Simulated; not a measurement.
The numbers below are computed, except where a source is named.
All-electron atom: Am23+ in [Xe] 4f14 5d4 (the NIST ground configuration).

Level of theory: Dirac Kohn-Sham, LDA (Slater exchange, Perdew-Wang correlation), spin-unpolarised, spherical densities, finite nucleus; open shells fill j = l - 1/2 first; Fermi nuclear charge, rms radius 5.9048 fm (a radial shooting solver on a logarithmic mesh with Libxc functionals).

Energy parts (eV):
part                       energy
total                  -824181.52
kinetic                1026802.61
electron-nucleus      -2103425.34
Hartree                 265254.43
exchange-correlation    -12813.22

Orbitals (lengths in bohr, moments of r in powers of bohr; r(90%) holds 90 % of the orbital's charge):
[
 {"orbital": "1s1/2", "occ.": "2", "eigenvalue (eV)": "-125543.3", "<1/r>": "129.7", "r(90%)": "0.0242", "<r^2>": "0.0002394"},
 {"orbital": "2s1/2", "occ.": "2", "eigenvalue (eV)": "-24189.20", "<1/r>": "33.04", "r(90%)": "0.0854", "<r^2>": "0.003506"},
 {"orbital": "2p1/2", "occ.": "2", "eigenvalue (eV)": "-23406.35", "<1/r>": "33.06", "r(90%)": "0.0737", "<r^2>": "0.002393"},
 {"orbital": "2p3/2", "occ.": "4", "eigenvalue (eV)": "-18916.48", "<1/r>": "23.65", "r(90%)": "0.0878", "<r^2>": "0.003553"},
 {"orbital": "3s1/2", "occ.": "2", "eigenvalue (eV)": "-6575.362", "<1/r>": "11.99", "r(90%)": "0.207", "<r^2>": "0.02268"},
 {"orbital": "3p1/2", "occ.": "2", "eigenvalue (eV)": "-6211.460", "<1/r>": "11.91", "r(90%)": "0.199", "<r^2>": "0.02027"},
 {"orbital": "3p3/2", "occ.": "4", "eigenvalue (eV)": "-5167.025", "<1/r>": "9.420", "r(90%)": "0.225", "<r^2>": "0.02633"},
 {"orbital": "3d3/2", "occ.": "4", "eigenvalue (eV)": "-4584.331", "<1/r>": "9.327", "r(90%)": "0.201", "<r^2>": "0.01966"},
 {"orbital": "3d5/2", "occ.": "6", "eigenvalue (eV)": "-4375.921", "<1/r>": "8.840", "r(90%)": "0.208", "<r^2>": "0.02126"},
 {"orbital": "4s1/2", "occ.": "2", "eigenvalue (eV)": "-2098.731", "<1/r>": "5.166", "r(90%)": "0.434", "<r^2>": "0.1039"},
 {"orbital": "4p1/2", "occ.": "2", "eigenvalue (eV)": "-1931.651", "<1/r>": "5.064", "r(90%)": "0.436", "<r^2>": "0.1029"},
 {"orbital": "4p3/2", "occ.": "4", "eigenvalue (eV)": "-1652.174", "<1/r>": "4.205", "r(90%)": "0.487", "<r^2>": "0.1291"},
 {"orbital": "4d3/2", "occ.": "4", "eigenvalue (eV)": "-1384.480", "<1/r>": "4.035", "r(90%)": "0.491", "<r^2>": "0.1267"},
 {"orbital": "4d5/2", "occ.": "6", "eigenvalue (eV)": "-1333.257", "<1/r>": "3.865", "r(90%)": "0.505", "<r^2>": "0.1348"},
 {"orbital": "4f5/2", "occ.": "6", "eigenvalue (eV)": "-981.0164", "<1/r>": "3.623", "r(90%)": "0.502", "<r^2>": "0.1239"},
 {"orbital": "4f7/2", "occ.": "8", "eigenvalue (eV)": "-967.1036", "<1/r>": "3.559", "r(90%)": "0.509", "<r^2>": "0.1276"},
 {"orbital": "5s1/2", "occ.": "2", "eigenvalue (eV)": "-857.2010", "<1/r>": "2.416", "r(90%)": "0.846", "<r^2>": "0.4068"},
 {"orbital": "5p1/2", "occ.": "2", "eigenvalue (eV)": "-787.5955", "<1/r>": "2.325", "r(90%)": "0.872", "<r^2>": "0.4289"},
 {"orbital": "5p3/2", "occ.": "4", "eigenvalue (eV)": "-708.9594", "<1/r>": "2.026", "r(90%)": "0.956", "<r^2>": "0.5182"},
 {"orbital": "5d3/2", "occ.": "4", "eigenvalue (eV)": "-601.4109", "<1/r>": "1.874", "r(90%)": "1.02", "<r^2>": "0.5821"},
 {"orbital": "5d5/2", "occ.": "0", "eigenvalue (eV)": "-587.7489", "<1/r>": "1.818", "r(90%)": "1.05", "<r^2>": "0.6097"},
 {"orbital": "6s1/2", "occ.": "0", "eigenvalue (eV)": "-460.8240", "<1/r>": "1.346", "r(90%)": "1.46", "<r^2>": "1.239"},
 {"orbital": "5f5/2", "occ.": "0", "eigenvalue (eV)": "-458.3168", "<1/r>": "1.594", "r(90%)": "1.17", "<r^2>": "0.7420"},
 {"orbital": "5f7/2", "occ.": "0", "eigenvalue (eV)": "-455.0583", "<1/r>": "1.577", "r(90%)": "1.18", "<r^2>": "0.7550"},
 {"orbital": "6p1/2", "occ.": "0", "eigenvalue (eV)": "-429.6807", "<1/r>": "1.296", "r(90%)": "1.51", "<r^2>": "1.330"},
 {"orbital": "6p3/2", "occ.": "0", "eigenvalue (eV)": "-398.5512", "<1/r>": "1.175", "r(90%)": "1.62", "<r^2>": "1.537"},
 {"orbital": "6d3/2", "occ.": "0", "eigenvalue (eV)": "-349.3772", "<1/r>": "1.094", "r(90%)": "1.75", "<r^2>": "1.769"},
 {"orbital": "6d5/2", "occ.": "0", "eigenvalue (eV)": "-343.6270", "<1/r>": "1.070", "r(90%)": "1.78", "<r^2>": "1.831"}
]

The highest occupied level is 5d3/2 at -601.41 eV. For comparison, the ionisation energy in NIST's Atomic Spectra Database is 616 eV (theoretical). In exact Kohn-Sham theory the highest level is minus the ionisation energy; the functional's error, spin-orbit coupling or QED terms that a run lacks, the filling of open shells and the uncertainty of a tabulated value can all part the two. The density falls to 0.001 e/bohr^3 at r = 1.64 bohr. Summed over all electrons, <r^2> = 10.51 bohr^2, which gives a Langevin (diamagnetic) susceptibility term of -8.32 x 10^-6 cm^3/mol. The electron density at the nucleus is 7.847e+06 e/bohr^3.

Beside tabulated values, note that spin-unpolarised runs miss the spin-polarisation part of the exchange energy of open shells.

The calculation behind this took 0.18 s on one thread (processor not recorded).
